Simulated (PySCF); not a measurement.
Compound: Hf(C5H4SH)Cl3, C₅H₅Cl₃HfS (singlet state).
Structure used (PBE0-D3(BJ)/def2-SVP), in Å, numbered top down from 1:
```
atom  x, y, z in Å
Hf1   -0.3914    0.0213   -1.3207
C2     0.2849   -0.8232    0.9168
S3     0.5687   -2.5506    1.0876
C4    -0.9894   -0.2106    1.0703
C5    -0.8364    1.1779    0.8325
C6     0.5231    1.4239    0.5248
C7     1.2195    0.1932    0.5837
H8     1.5640   -2.6201    0.1757
H9    -1.9172   -0.7290    1.3066
H10   -1.6319    1.9224    0.8538
H11    0.9560    2.3883    0.2616
H12    2.2790    0.0394    0.3863
Cl13   1.4160   -1.0662   -2.3964
Cl14  -0.7444    2.0069   -2.5315
Cl15  -2.3334   -1.2499   -1.7070
```

Method used: PBE0-D3(BJ)/def2-SVP geometry optimisation, gas phase, def2 core potentials past Kr in PySCF.

Masses are those of the commonest isotopes; rigid-rotor values at the optimised geometry. The values belong to one conformer.

Task: Give the principal moments of inertia and the rotational constants in MHz.

Result: Ia = 663.74, Ib = 1025.21, Ic = 1065.32 u·Å²; 505379 MHz·u·Å²/I gives A = 761.4, B = 493.0, C = 474.4 MHz.

Task: What kind of rotor is it?

Result: An asymmetric top; Ray's κ = -0.871.

Task: What does the inertial defect say?

Result: Not planar: Δ = Ic − Ia − Ib = -623.62 u·Å². For a rigid frame Δ = −2 Σ m c², so Σ m c² = 311.81 u·Å² lies off the ab plane: 14.40 from hydrogen and 297.41 from heavier atoms. The atom farthest from that plane is 2.20 Å away.

Task: Which lines would a microwave search look for?

Result: The dipole components are |μa| = 2.15 D, |μb| = 2.97 D, |μc| = 0.62 D. Intensities carry the squares of the components, which stand as 0.52 : 1.00 : 0.04 (a : b : c). Some lines, for components of 0.1 D or more:

| type | branch | J(Ka,Kc) | MHz | lower level (cm⁻¹) |
| --- | --- | --- | --- | --- |
| b | Q | 5(1,4) ← 5(0,5) | 442 | 0.483 |
| b | Q | 5(2,3) ← 5(1,4) | 730 | 0.498 |
| c | Q | 2(2,1) ← 2(1,1) | 805 | 0.107 |
| b | Q | 3(2,2) ← 3(1,3) | 889 | 0.201 |
| b | Q | 4(2,3) ← 4(1,4) | 928 | 0.329 |
| b | Q | 4(3,1) ← 4(2,2) | 1378 | 0.360 |
| c | Q | 4(4,1) ← 4(3,1) | 1942 | 0.406 |
| b | Q | 5(5,0) ← 5(4,1) | 2498 | 0.632 |
| b | R | 3(0,3) ← 2(1,2) | 2648 | 0.105 |
| c | R | 2(2,1) ← 1(1,1) | 2777 | 0.041 |
| b | R | 5(3,2) ← 4(4,1) | 2898 | 0.471 |
| a | R | 3(0,3) ← 2(0,2) | 2898 | 0.097 |
| a | R | 3(2,1) ← 2(2,0) | 2906 | 0.134 |
| a | R | 3(1,2) ← 2(1,1) | 2929 | 0.107 |
| c | R | 3(1,2) ← 2(0,2) | 3236 | 0.097 |
| b | R | 3(2,2) ← 2(1,1) | 3707 | 0.107 |
| a | R | 4(3,2) ← 3(3,1) | 3871 | 0.277 |
| a | R | 4(3,1) ← 3(3,0) | 3871 | 0.277 |
| b | R | 4(1,4) ← 3(0,3) | 4057 | 0.193 |
| c | R | 4(2,2) ← 3(1,2) | 4661 | 0.205 |
| a | R | 5(2,3) ← 4(2,2) | 4853 | 0.360 |
| b | R | 5(1,5) ← 4(0,4) | 4983 | 0.322 |
| b | R | 4(3,1) ← 3(2,2) | 5261 | 0.231 |
| c | R | 5(2,4) ← 4(1,4) | 5762 | 0.329 |
| b | R | 5(2,3) ← 4(1,4) | 5794 | 0.329 |
| c | R | 5(3,2) ← 4(2,2) | 6218 | 0.360 |
| b | R | 5(4,2) ← 4(3,1) | 6781 | 0.406 |
| c | R | 5(4,2) ← 4(3,2) | 6781 | 0.406 |

Task: Estimate the classical rotational partition function at 25 K, 100 K and 298.15 K.

Result: Point group C1, symmetry number σ = 1; q = (√π/σ)·√((kT/h)³/(ABC)), k/h = 20836.6 MHz/K: 49900 at 25 K, 400000 at 100 K, 2060000 at 298.15 K.

Whether it is a minimum is left open (no frequencies). These are rigid-rotor constants of the computed structure; measured ground-state constants (B0) also hold zero-point vibration. Quadrupole hyperfine structure (35Cl) is left out.

On Arm Neoverse V2, one thread, shared host with 96 logical CPUs at a one-minute load of 56, this took 9.6 min wall and 1.1 GiB of memory at its peak. These figures are those of the optimisation.
